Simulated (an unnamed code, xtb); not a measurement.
**Isomers of C6H9OP in order of energy**

4 gas-phase structures of C6H9OP, from a drawn sample of its isomers (lower ones may exist). Each was relaxed with GFN2-xTB; where two conformers were screened, the lower at r2SCAN-D4/def2-SVP//GFN2-xTB is listed:

A. `CP(C)c1ccco1`, a singlet
B. `O=C=PC1CCCC1`, a singlet
C. `CCC1=PC=C(C)O1`, a singlet
D. `CC1=C[PH](=O)C=C1C`, a singlet

Q: Which do you expect lowest at r2SCAN-D4/def2-SVP//GFN2-xTB, and how would the others follow?

A: Calculated order at r2SCAN-D4/def2-SVP//GFN2-xTB: C (0.0), B (34.3), A (36.7), D (44.4) kJ/mol. Less than 1 kcal/mol parts B and A, so the order within that pair means little. CCSD(T)/def2-SVP + ΔMP2/def2-TZVPP after further relaxation puts D lowest instead.

Energies above the lowest of each column, in kJ/mol; the last columns are at r2SCAN-D4/def2-SVP geometries:

```csv
structure,GFN2-xTB,HF/STO-3G,r2SCAN-D4/def2-SVP//GFN2-xTB,r2SCAN-D4/def2-SVP,CCSD(T)/def2-SVP + ΔMP2/def2-TZVPP
C,51.8,0.0,0.0,0.0,31.3
B,122.5,45.4,34.3,35.3,58.7
A,79.8,1.8,36.7,29.3,51.0
D,0.0,439.6,44.4,41.4,0.0
```

CCSD(T)/def2-SVP + ΔMP2/def2-TZVPP puts D lowest; HF/STO-3G picks C, r2SCAN-D4/def2-SVP//GFN2-xTB picks C, r2SCAN-D4/def2-SVP picks C. CCSD(T)/def2-SVP + ΔMP2/def2-TZVPP orders those it was run on as D (0.0), C (31.3), A (51.0), B (58.7) kJ/mol. Flexible structures stand in one conformer each, not always the lowest. The ΔMP2 step shifts differences by up to 80.8 kJ/mol, which makes them less sure. ΔMP2 is the change of the MP2 energy from the smaller to the larger basis.

Over these structures GFN2-xTB departs from r2SCAN-D4/def2-SVP//GFN2-xTB by 39.6 kJ/mol on average once a common shift is removed. The r2SCAN-D4/def2-SVP//GFN2-xTB energy: about 3.8 s on a shared host (unnamed code, xtb 6.7.1).

Hardware used for the timed runs behind this: 2 threads of Intel Xeon at 2.7 GHz. The machines were shared with other jobs.
